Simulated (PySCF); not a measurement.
C4H5, charge -1, singlet, geometry from GFN2-xTB; HF/def2-SVP (PySCF).

A correct input:

The PySCF input:
```python
from pyscf import gto, scf

mol = gto.M(
    atom='''
C     0.021750   -0.124087    0.255117
C    -0.033827   -0.782439   -0.961492
C    -0.035626    0.726941   -0.964821
C    -0.037035   -0.027250    1.591444
H     0.747122   -1.391700   -1.416436
H     0.850665    1.354454   -1.191191
H    -0.956001    1.255631   -1.252265
H     0.069072   -0.895666    2.235814
H    -0.202431    0.918290    2.102586
''',
    basis='def2-svp',
    charge=-1,
    spin=0,
    verbose=4,
)

mf = scf.RHF(mol)
mf.kernel()
mf.analyze()
```

It converges to -154.11225 Eh.

Edit:
```diff
     atom='''
-C     0.021750   -0.124087    0.255117
-C    -0.033827   -0.782439   -0.961492
-C    -0.035626    0.726941   -0.964821
-C    -0.037035   -0.027250    1.591444
-H     0.747122   -1.391700   -1.416436
-H     0.850665    1.354454   -1.191191
-H    -0.956001    1.255631   -1.252265
-H     0.069072   -0.895666    2.235814
-H    -0.202431    0.918290    2.102586
+C     0.02175028   -0.12408657    0.25511709
+C    -0.03382703   -0.78243920   -0.96149211
+C    -0.03562593    0.72694132   -0.96482053
+C    -0.03703522   -0.02725049    1.59144410
+H     0.74712244   -1.39169963   -1.41643569
+H     0.85066478    1.35445423   -1.19119110
+H    -0.95600069    1.25563075   -1.25226488
+H     0.06907213   -0.89566575    2.23581421
+Hh    -0.20243112    0.91829006    2.10258625
 ''',
```

### Question
Predict the outcome of the edited job.

### Answer
The element symbol of atom 9 was typed as Hh. The program stops before any SCF cycle: `RuntimeError: Unsupported atom symbol HH`.

Edit:
```diff
     charge=-1,
-    spin=0,
+    spin=2,
 )
-mf = scf.RHF(mol)
+mf = scf.UHF(mol)
 mf.kernel()
```

### Question
What does the program do after this edit?

### Answer
The spin was typed as 2, another state of the same parity. The run ends without an error, but with the wrong result: -154.00808 Eh against -154.11225 Eh for the correct input (65.4 kcal/mol). Signs: electrons (alpha, beta) 16, 14 in place of 15, 15; <S^2> 2.02 in place of 0.00.

Edit:
```diff
     atom='''
-C     0.021750   -0.124087    0.255117
-C    -0.033827   -0.782439   -0.961492
-C    -0.035626    0.726941   -0.964821
-C    -0.037035   -0.027250    1.591444
-H     0.747122   -1.391700   -1.416436
-H     0.850665    1.354454   -1.191191
-H    -0.956001    1.255631   -1.252265
-H     0.069072   -0.895666    2.235814
-H    -0.202431    0.918290    2.102586
+C     0.02175028   -0.12408657    0.25511709
+C    -0.03382703   -0.78243920   -0.96149211
+C    -0.03562593    0.72694132   -0.96482053
+C    -0.03703522   -0.02725049    1.59144410
+H     0.74712244   -1.39169963   -1.41643569
+H     0.85066478    1.35445423   -1.19119110
+H    -0.95600069    1.25563075   -1.25226488
+H     0.06907213   -0.89566575    2.23581421
+H    -0.20243112    0.91829006
 ''',
```

### Question
Predict the outcome of the edited job.

### Answer
The z coordinate of atom 9 was lost. The program stops before any SCF cycle: `ValueError: Coordinates error in H    -0.20243112    0.91829006`.
